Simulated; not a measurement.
Values are calculated unless marked as measured or tabulated.
Hs+, configuration [Rn] 5f14 6d5.5 7s1.5 (fractional occupations, a model configuration). Code: a radial shooting solver on a logarithmic mesh with Libxc functionals. Model: Dirac Kohn-Sham, PBE, spin-unpolarised, spherical densities, finite nucleus; open shells are shared between the two j in proportion to 2j + 1; Fermi nuclear charge, rms radius 5.97 fm (estimated from 0.836 A^(1/3) + 0.57 fm).

Unscreened Slater integrals over Kohn-Sham orbitals (cm^-1). Large and small components are both included.

| integral | value |
|---|---|
| F0(6d5/2,6d5/2) | 97426 |
| F2(6d5/2,6d5/2) | 51030 |
| F4(6d5/2,6d5/2) | 33775 |
| F0(6d5/2,6d3/2) | 100880 |
| F2(6d5/2,6d3/2) | 52747 |
| G2(6d5/2,6d3/2) | 52497 |
| G4(6d5/2,6d3/2) | 34817 |
| F0(6d5/2,7s1/2) | 83106 |
| G2(6d5/2,7s1/2) | 32436 |
| F0(6d5/2,5f7/2) | 123670 |
| F2(6d5/2,5f7/2) | 34681 |
| F4(6d5/2,5f7/2) | 16926 |
| G1(6d5/2,5f7/2) | 12629 |
| G3(6d5/2,5f7/2) | 10873 |
| G5(6d5/2,5f7/2) | 8620.8 |
| F0(6d3/2,6d3/2) | 104770 |
| F2(6d3/2,6d3/2) | 55098 |
| F0(6d3/2,7s1/2) | 84929 |
| G2(6d3/2,7s1/2) | 29385 |
| F0(6d3/2,5f7/2) | 131720 |
| F2(6d3/2,5f7/2) | 39789 |
| G3(6d3/2,5f7/2) | 13566 |
| G5(6d3/2,5f7/2) | 10656 |
| F0(7s1/2,7s1/2) | 75288 |
| F0(7s1/2,5f7/2) | 95956 |
| G3(7s1/2,5f7/2) | 4261.3 |
| F0(5f7/2,5f7/2) | 243940 |
| F2(5f7/2,5f7/2) | 123420 |
| F4(5f7/2,5f7/2) | 81813 |
| F6(5f7/2,5f7/2) | 60598 |

The run behind this needed 0.21 s on one thread (processor not recorded).
